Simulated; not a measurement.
Cm26+, configuration [Xe] 4f14 5d2.

All-electron calculation, Dirac Kohn-Sham, PBE, spin-unpolarised, spherical densities, point nucleus; open shells are shared between the two j in proportion to 2j + 1. Program: a radial shooting solver on a logarithmic mesh with Libxc functionals.

Energy parts (eV):
total: -846336.24
kinetic: 1067725.77
electron-nucleus: -2164913.48
Hartree: 264228.99
exchange-correlation: -13377.53

Orbitals (lengths in bohr, moments of r in powers of bohr; <r^-3> diverges for s and p1/2; r(max) is where P^2 peaks):
[
 {"orbital": "1s1/2", "occ.": "2", "eigenvalue (eV)": "-129324.0", "<1/r>": "133.4", "<r^-3>": "-", "<r^2>": "0.0002309", "r(max)": "0.007484", "small-component weight": "1.41e-01"},
 {"orbital": "2s1/2", "occ.": "2", "eigenvalue (eV)": "-25102.10", "<1/r>": "34.02", "<r^-3>": "-", "<r^2>": "0.003379", "r(max)": "0.04538", "small-component weight": "3.36e-02"},
 {"orbital": "2p1/2", "occ.": "2", "eigenvalue (eV)": "-24251.58", "<1/r>": "33.86", "<r^-3>": "-", "<r^2>": "0.002308", "r(max)": "0.03200", "small-component weight": "3.37e-02"},
 {"orbital": "2p3/2", "occ.": "4", "eigenvalue (eV)": "-19506.13", "<1/r>": "23.95", "<r^-3>": "41300", "<r^2>": "0.003468", "r(max)": "0.04148", "small-component weight": "2.79e-02"},
 {"orbital": "3s1/2", "occ.": "2", "eigenvalue (eV)": "-6920.112", "<1/r>": "12.31", "<r^-3>": "-", "<r^2>": "0.02187", "r(max)": "0.1284", "small-component weight": "1.16e-02"},
 {"orbital": "3p1/2", "occ.": "2", "eigenvalue (eV)": "-6536.110", "<1/r>": "12.19", "<r^-3>": "-", "<r^2>": "0.01957", "r(max)": "0.1186", "small-component weight": "1.16e-02"},
 {"orbital": "3p3/2", "occ.": "4", "eigenvalue (eV)": "-5428.235", "<1/r>": "9.557", "<r^-3>": "10460", "<r^2>": "0.02562", "r(max)": "0.1373", "small-component weight": "9.87e-03"},
 {"orbital": "3d3/2", "occ.": "4", "eigenvalue (eV)": "-4835.781", "<1/r>": "9.461", "<r^-3>": "1871", "<r^2>": "0.01911", "r(max)": "0.1052", "small-component weight": "9.76e-03"},
 {"orbital": "3d5/2", "occ.": "6", "eigenvalue (eV)": "-4616.632", "<1/r>": "8.956", "<r^-3>": "1403", "<r^2>": "0.02070", "r(max)": "0.1101", "small-component weight": "9.35e-03"},
 {"orbital": "4s1/2", "occ.": "2", "eigenvalue (eV)": "-2286.149", "<1/r>": "5.300", "<r^-3>": "-", "<r^2>": "0.09978", "r(max)": "0.2845", "small-component weight": "4.32e-03"},
 {"orbital": "4p1/2", "occ.": "2", "eigenvalue (eV)": "-2111.144", "<1/r>": "5.183", "<r^-3>": "-", "<r^2>": "0.09891", "r(max)": "0.2801", "small-component weight": "4.22e-03"},
 {"orbital": "4p3/2", "occ.": "4", "eigenvalue (eV)": "-1812.652", "<1/r>": "4.284", "<r^-3>": "2866", "<r^2>": "0.1246", "r(max)": "0.3155", "small-component weight": "3.57e-03"},
 {"orbital": "4d3/2", "occ.": "4", "eigenvalue (eV)": "-1538.735", "<1/r>": "4.115", "<r^-3>": "487.6", "<r^2>": "0.1219", "r(max)": "0.3022", "small-component weight": "3.37e-03"},
 {"orbital": "4d5/2", "occ.": "6", "eigenvalue (eV)": "-1484.240", "<1/r>": "3.939", "<r^-3>": "355.8", "<r^2>": "0.1296", "r(max)": "0.3121", "small-component weight": "3.22e-03"},
 {"orbital": "4f5/2", "occ.": "6", "eigenvalue (eV)": "-1124.275", "<1/r>": "3.703", "<r^-3>": "91.34", "<r^2>": "0.1178", "r(max)": "0.2616", "small-component weight": "2.89e-03"},
 {"orbital": "4f7/2", "occ.": "8", "eigenvalue (eV)": "-1109.294", "<1/r>": "3.637", "<r^-3>": "85.08", "<r^2>": "0.1213", "r(max)": "0.2658", "small-component weight": "2.83e-03"},
 {"orbital": "5s1/2", "occ.": "2", "eigenvalue (eV)": "-981.4423", "<1/r>": "2.509", "<r^-3>": "-", "<r^2>": "0.3821", "r(max)": "0.5724", "small-component weight": "1.61e-03"},
 {"orbital": "5p1/2", "occ.": "2", "eigenvalue (eV)": "-907.8325", "<1/r>": "2.416", "<r^-3>": "-", "<r^2>": "0.4013", "r(max)": "0.5833", "small-component weight": "1.53e-03"},
 {"orbital": "5p3/2", "occ.": "4", "eigenvalue (eV)": "-820.5701", "<1/r>": "2.105", "<r^-3>": "861.1", "<r^2>": "0.4837", "r(max)": "0.6451", "small-component weight": "1.35e-03"},
 {"orbital": "5d3/2", "occ.": "0.8", "eigenvalue (eV)": "-707.8644", "<1/r>": "1.962", "<r^-3>": "138.6", "<r^2>": "0.5351", "r(max)": "0.6708", "small-component weight": "1.21e-03"},
 {"orbital": "5d5/2", "occ.": "1.2", "eigenvalue (eV)": "-692.4333", "<1/r>": "1.904", "<r^-3>": "102.1", "<r^2>": "0.5598", "r(max)": "0.6878", "small-component weight": "1.17e-03"},
 {"orbital": "6s1/2", "occ.": "0", "eigenvalue (eV)": "-545.4210", "<1/r>": "1.426", "<r^-3>": "-", "<r^2>": "1.125", "r(max)": "1.028", "small-component weight": "7.81e-04"},
 {"orbital": "6p1/2", "occ.": "0", "eigenvalue (eV)": "-511.5829", "<1/r>": "1.376", "<r^-3>": "-", "<r^2>": "1.200", "r(max)": "1.061", "small-component weight": "7.46e-04"},
 {"orbital": "6p3/2", "occ.": "0", "eigenvalue (eV)": "-475.5378", "<1/r>": "1.244", "<r^-3>": "364.2", "<r^2>": "1.384", "r(max)": "1.148", "small-component weight": "6.81e-04"}
]

The highest occupied level is 5d5/2 at -692.43 eV. Summed over all electrons, <r^2> = 8.852 bohr^2, which gives a Langevin (diamagnetic) susceptibility term of -7.01 x 10^-6 cm^3/mol.

Timing: the calculation behind this took 0.15 s of wall time on one thread (processor not recorded).
